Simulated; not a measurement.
Reactions of CH7BFNSi, SMILES `CNB(F)[SiH3]`.

Isolated molecules relaxed with PBE0-D4/def2-TZVP; ΔE leaves out vibrations. CCSD(T)/CBS is the MP2 limit (def2-TZVPP, def2-QZVPP) plus CCSD(T) − MP2 in def2-TZVPP, frozen cores. This one scheme is used for every species. Functionals use def2-TZVPP. Elements past krypton have def2 core potentials. For Hf outer-core shells are correlated without core-valence functions, which leaves a few kJ/mol of doubt a bond. One conformer a species, not always the lowest.

```tsv
reaction	MP2/CBS(def2) (kJ/mol)	CCSD/CBS(def2) (kJ/mol)	PBE0-D4 (kJ/mol)	CCSD(T)/CBS(def2) (kJ/mol)
`CNB(F)[SiH3]` + `F[C@H]1C[Si@@H]1F` → `F[C@H]1C[Si@H]1[SiH3]` + `CNB(F)F`	-49	-49	-59	-50
`CNB(F)[SiH3]` + `CCSS` → `CCSS[SiH3]` + `CNBF`	-94	-82	-76	-82
`CNB(F)[SiH3]` + `CCF` → `CC(F)[SiH3]` + `CNBF`	-3	1	9	2
`CNB(F)[SiH3]` + `[BH2][AlH][OH]` → `[BH2][AlH][O][SiH3]` + `CNBF`	-138	-135	-116	-130
`CNB(F)[SiH3]` + `[CH3][Hf]([Cl])([Cl])[Cl]` → `CNB(C)[SiH3]` + `[F][Hf]([Cl])([Cl])[Cl]`	-85	-81	-86	-83
`CNB(F)[SiH3]` + `C=N` → `C=NB(F)[SiH3]` + CH₃NH₂	48	50	42	50
```

Largest T1 diagnostic: 0.015, for `C=NB(F)[SiH3]`.

Wall times of runs on species here (5 to 15 atoms): PBE0-D4/def2-TZVPP single point (17 runs), 0.8 to 12 s each; PBE0-D4/def2-TZVP vibrational analysis (14 runs), 11 s to 9.5 min each. They ran on 2 to 4 threads of various AMD EPYC, Arm Neoverse and Intel Xeon processors (where recorded). Some hosts were shared, so the times are rough. The program was a development build.
